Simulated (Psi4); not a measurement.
C$_{6}$H$_{5}$CuO (SMILES [O+]#[C-]->[Cu+].c1cc[cH-]c1), singlet, geometry from GFN2-xTB (such geometries of metal compounds can be far from the true shape). Base run: R2SCAN/STO-3G run with Psi4.

Geometry (Å):
```xyz
13

Cu     0.1857     0.0813     0.3105
C     -1.6916    -0.5237    -0.5274
C     -0.7015    -1.4703    -0.8717
C      0.2865    -0.8105    -1.6355
C     -0.0930     0.5440    -1.7633
C     -1.3155     0.7213    -1.0784
H     -2.6111    -0.7323    -0.0083
H     -0.7361    -2.5252    -0.6603
H      1.1351    -1.2755    -2.1069
H      0.4164     1.2898    -2.3489
H     -1.8989     1.6255    -1.0519
O      1.6307     0.7140     2.7261
C      1.0590     0.4637     1.7703
```
Charge 0, spin multiplicity 1.
All else is at Psi4's defaults (density fitting).
Base energy -1924.58837 Eh.

Variants of this job, named by their change:

```json
[
 {"change": "base", "ΔE vs base (mEh)": "0.000", "SCF cycles": "18", "grid points": "272541", "basis functions": "58", "outcome": "converged"},
 {"change": "dft_radial_points = 150", "ΔE vs base (mEh)": "-6.087", "SCF cycles": "17", "grid points": "541014", "basis functions": "58", "outcome": "converged"},
 {"change": "scf_type = disk_df", "ΔE vs base (mEh)": "0.000", "SCF cycles": "18", "grid points": "272541", "basis functions": "58", "outcome": "converged"},
 {"change": "d_convergence = 1e-10", "ΔE vs base (mEh)": "0.000", "SCF cycles": "23", "grid points": "272541", "basis functions": "58", "outcome": "converged"},
 {"change": "e_convergence = 1e-10", "ΔE vs base (mEh)": "0.000", "SCF cycles": "19", "grid points": "272541", "basis functions": "58", "outcome": "converged"},
 {"change": "scf_type = pk", "ΔE vs base (mEh)": "3.820", "SCF cycles": "18", "grid points": "272541", "basis functions": "58", "outcome": "converged"},
 {"change": "d_convergence = 1e-4", "ΔE vs base (mEh)": "0.000", "SCF cycles": "16", "grid points": "272541", "basis functions": "58", "outcome": "converged"},
 {"change": "guess = modhuckel", "ΔE vs base (mEh)": "0.000", "SCF cycles": "20", "grid points": "272541", "basis functions": "58", "outcome": "converged"},
 {"change": "df_basis_scf = cc-pvtz-jkfit", "ΔE vs base (mEh)": "-", "SCF cycles": "-", "grid points": "-", "basis functions": "58", "outcome": "input refused"},
 {"change": "level_shift = 1.0", "ΔE vs base (mEh)": "0.000", "SCF cycles": "46", "grid points": "272541", "basis functions": "58", "outcome": "converged"},
 {"change": "dft_basis_tolerance = 1e-8", "ΔE vs base (mEh)": "0.000", "SCF cycles": "18", "grid points": "270040", "basis functions": "58", "outcome": "converged"},
 {"change": "puream = true", "ΔE vs base (mEh)": "0.000", "SCF cycles": "18", "grid points": "272541", "basis functions": "58", "outcome": "converged"},
 {"change": "diis_max_vecs = 3", "ΔE vs base (mEh)": "-", "SCF cycles": "-", "grid points": "-", "basis functions": "58", "outcome": "not converged"}
]
```

- df_basis_scf = cc-pvtz-jkfit: ended with `psi4.driver.qcdb.exceptions.BasisSetNotFound: BasisSet::construct: Unable to find a basis set for atom 1 for key JKFIT among:`
